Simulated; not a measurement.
Series GaH2X: binding per atom (eV) at several levels, gas phase, relaxed structures. Binding counts from free atoms in the multiplicity of their measured ground term, without zero-point energy. A dash marks a value that wasn't run or was left out as unsound. The structures are stationary points that may keep the symmetry of their start.

```json
{"species": "GaH2(OMe) (CH5GaO)", "state": "singlet", "geometry": "B3LYP-D4/def2-TZVP", "PBE-D4/def2-TZVP": "3.35", "r2SCAN-D4/def2-TZVP": "3.33", "B3LYP-D4/6-31G": "–", "PBE0-D4/def2-SVP": "3.32", "HSE06-D4/def2-TZVP": "–"}
{"species": "GaH2(SMe) (CH5GaS)", "state": "singlet", "geometry": "PBE0-D4/def2-TZVP", "PBE-D4/def2-TZVP": "3.18", "r2SCAN-D4/def2-TZVP": "3.18", "B3LYP-D4/6-31G": "3.05", "PBE0-D4/def2-SVP": "3.16", "HSE06-D4/def2-TZVP": "3.16"}
{"species": "GaH2Et (C2H7Ga)", "state": "singlet", "geometry": "PBE0-D4/def2-SVP", "PBE-D4/def2-TZVP": "3.44", "r2SCAN-D4/def2-TZVP": "3.43", "B3LYP-D4/6-31G": "3.42", "PBE0-D4/def2-SVP": "3.45", "HSE06-D4/def2-TZVP": "3.43"}
{"species": "GaH2(CH2SiH3) (CH7GaSi)", "state": "singlet", "geometry": "PBE0-D4/def2-SVP", "PBE-D4/def2-TZVP": "3.06", "r2SCAN-D4/def2-TZVP": "3.09", "B3LYP-D4/6-31G": "2.99", "PBE0-D4/def2-SVP": "3.06", "HSE06-D4/def2-TZVP": "3.06"}
{"species": "GaH2(OEt) (C2H7GaO)", "state": "singlet", "geometry": "r2SCAN-D4/def2-SVP", "PBE-D4/def2-TZVP": "3.63", "r2SCAN-D4/def2-TZVP": "3.60", "B3LYP-D4/6-31G": "3.53", "PBE0-D4/def2-SVP": "3.61", "HSE06-D4/def2-TZVP": "3.58"}
{"species": "GaH2(NMe2) (C2H8GaN)", "state": "singlet", "geometry": "r2SCAN-D4/def2-SVP", "PBE-D4/def2-TZVP": "3.55", "r2SCAN-D4/def2-TZVP": "3.50", "B3LYP-D4/6-31G": "3.47", "PBE0-D4/def2-SVP": "3.53", "HSE06-D4/def2-TZVP": "3.50"}
{"species": "GaH2(nPr) (C3H9Ga)", "state": "singlet", "geometry": "PBE0-D4/def2-SVP", "PBE-D4/def2-TZVP": "3.65", "r2SCAN-D4/def2-TZVP": "3.62", "B3LYP-D4/6-31G": "–", "PBE0-D4/def2-SVP": "3.66", "HSE06-D4/def2-TZVP": "–"}
{"species": "GaH2(iPr) (C3H9Ga)", "state": "singlet", "geometry": "PBE0-D4/def2-SVP", "PBE-D4/def2-TZVP": "3.65", "r2SCAN-D4/def2-TZVP": "3.62", "B3LYP-D4/6-31G": "3.60", "PBE0-D4/def2-SVP": "3.65", "HSE06-D4/def2-TZVP": "3.62"}
```

(1) Estimate the column for PBE-D4/def2-SVP.

(1) GaH2(OMe) (CH5GaO) 3.37; GaH2(SMe) (CH5GaS) 3.18; GaH2Et (C2H7Ga) 3.46; GaH2(CH2SiH3) (CH7GaSi) 3.06; GaH2(OEt) (C2H7GaO) 3.66; GaH2(NMe2) (C2H8GaN) 3.57; GaH2(nPr) (C3H9Ga) 3.67; GaH2(iPr) (C3H9Ga) 3.67.

Time and hardware: 89 timed runs behind this (inputs of 8 to 13 atoms) took 0.55 s to 1.8 min of wall time each (median 2.7 s), on 4 threads of various Arm Neoverse and Intel Xeon processors. For example: B3LYP-D4/6-31G single point (6 runs, 8 to 13 atoms), 0.65 to 3.8 s each; PBE0-D4/def2-SVP single point (8 runs, 8 to 13 atoms), 0.75 to 5.5 s each; PBE-D4/def2-TZVP single point (21 runs, 8 to 13 atoms), 0.9 to 15 s each; r2SCAN-D4/def2-TZVP single point (24 runs, 8 to 13 atoms), 1.8 to 29 s each; PBE0-D4/def2-TZVP relaxation (8 atoms), 9 s; r2SCAN-D4/def2-SVP relaxation (2 runs, 11 to 12 atoms), 6.5 s to 1.8 min each. This isn't a like-for-like benchmark. The hosts were shared, so the times are rough. The program was a development build.
